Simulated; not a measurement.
Consider the ligand exchange at a B–C bond: `BCBr` + `N[SiH](F)F` → `BN[SiH](F)F` + `CBr`.

Calculated with an electronic-structure code (gas phase, PBE0-D4/def2-TZVP geometries, no zero-point term in ΔE). CBS: MP2 limit from def2 TZ/QZ plus the TZ coupled-cluster correction, frozen cores. This one scheme is used for every species. DFT in def2-TZVPP. B3LYP here is the variant with VWN-RPA as its local correlation; programs differ in this. HSE06 is defined as in plane-wave codes. For Br outer-core shells are correlated without core-valence functions, which leaves a few kJ/mol of doubt a bond. Scalar relativity is left out up to krypton. One conformer a species, not always the lowest. Close contacts that the SMILES don't draw, and that count in the energies: Br···B 2.32 Å in `BCBr`.

| level | ΔE (kJ/mol) | difference from CCSD(T)/CBS |
| --- | --- | --- |
| LDA (SPW92) | -103.7 | 8.9 |
| PBE-D4 | -107.4 | 5.2 |
| revPBE-D4 | -107.5 | 5.1 |
| r2SCAN-D4 | -110.7 | 1.9 |
| B97M-V | -114.9 | -2.3 |
| PBE0-D4 | -110.4 | 2.2 |
| B3LYP-D4 | -120.1 | -7.5 |
| r2SCAN0-D4 | -112.5 | 0.1 |
| HSE06-D4 | -110.2 | 2.4 |
| BHLYP-D4 | -124.0 | -11.4 |
| CAM-B3LYP-D4 | -123.3 | -10.7 |
| ωB97X-V | -117.8 | -5.2 |
| ωB97M-V | -115.1 | -2.5 |
| B2PLYP | -118.8 | -6.2 |
| PBE-QIDH | -112.0 | 0.6 |
| PBE | -107.7 | 4.9 |
| revPBE | -109.1 | 3.5 |
| BLYP | -119.5 | -6.9 |
| r2SCAN | -110.6 | 2.0 |
| PBE0 | -110.5 | 2.1 |
| B3LYP | -120.7 | -8.1 |
| r2SCAN0 | -112.4 | 0.2 |
| HSE06 | -110.3 | 2.3 |
| BHLYP | -124.5 | -11.9 |
| LC-ωPBE | -115.4 | -2.8 |
| RPA@PBE/def2-TZVPP | -115.1 | -2.5 |
| HF/def2-SVP | -142.8 | -30.2 |
| MP2/def2-SVP | -132.6 | -20.0 |
| CCSD(T)/def2-SVP | -134.2 | -21.6 |
| HF/def2-TZVPP | -134.1 | -21.5 |
| MP2/def2-TZVPP | -112.5 | 0.1 |
| SCS-MP2/def2-TZVPP | -117.7 | -5.1 |
| CCSD/def2-TZVPP | -117.9 | -5.3 |
| CCSD(T)/def2-TZVPP | -115.0 | -2.4 |
| HF/def2-QZVPP | -134.5 | -21.9 |
| MP2/def2-QZVPP | -111.2 | 1.4 |
| SCS-MP2/def2-QZVPP | -116.9 | -4.3 |
| HF/CBS(def2) | -134.5 | -21.9 |
| MP2/CBS(def2) | -110.1 | 2.5 |
| CCSD/CBS(def2) | -115.6 | -3.0 |
| CCSD(T)/CBS | -112.6 | 0 |

(1) What do rigid-rotor, harmonic-oscillator terms from PBE0-D4/def2-TZVP frequencies (298.15 K, 1 bar) make of the CCSD(T)/CBS value? (An estimate is asked.)

Largest T1 diagnostic among the species: 0.012.

Answers

(1) The program gave: ΔZPE = +4.0 kJ/mol, ΔH = -108.8 kJ/mol, ΔS = -8 J/(mol·K), ΔG = -106.6 kJ/mol. Modes under 50 cm⁻¹ make the entropy rough.

In def2-TZVPP, CCSD(T) changes the Hartree–Fock value by +19.2 kJ/mol (the triples alone add +2.9 kJ/mol) and MP2 changes it by +21.7 kJ/mol. Leaving LDA and LC-ωPBE aside and taking each functional with its dispersion term where it has one, the values spread over 16.6 kJ/mol, from BHLYP-D4 to PBE-D4. LDA lies +3.9 kJ/mol from PBE without D4.

CCSD(T)/CBS has its own doubt, a few kJ/mol and more with outer-core shells, so smaller differences from it don't rank the levels.

Wall-clock times of runs on species here (5 to 9 atoms): revPBE-D4/def2-TZVPP single point (4 runs), 0.75 to 2.2 s each; PBE0-D4/def2-TZVPP single point (4 runs), 1 to 2.9 s each; B3LYP-D4/def2-TZVPP single point (4 runs), 1.4 to 4.2 s each; B97M-V/def2-TZVPP single point (4 runs), 3 to 6.5 s each; wB97M-V/def2-TZVPP single point (4 runs), 3.6 to 10 s each; PBE0-D4/def2-TZVP vibrational analysis (4 runs), 26 s to 2.2 min each. They ran on 2 threads of various AMD EPYC and Intel Xeon processors (where recorded). Some hosts were shared with other jobs. The program was a development build.
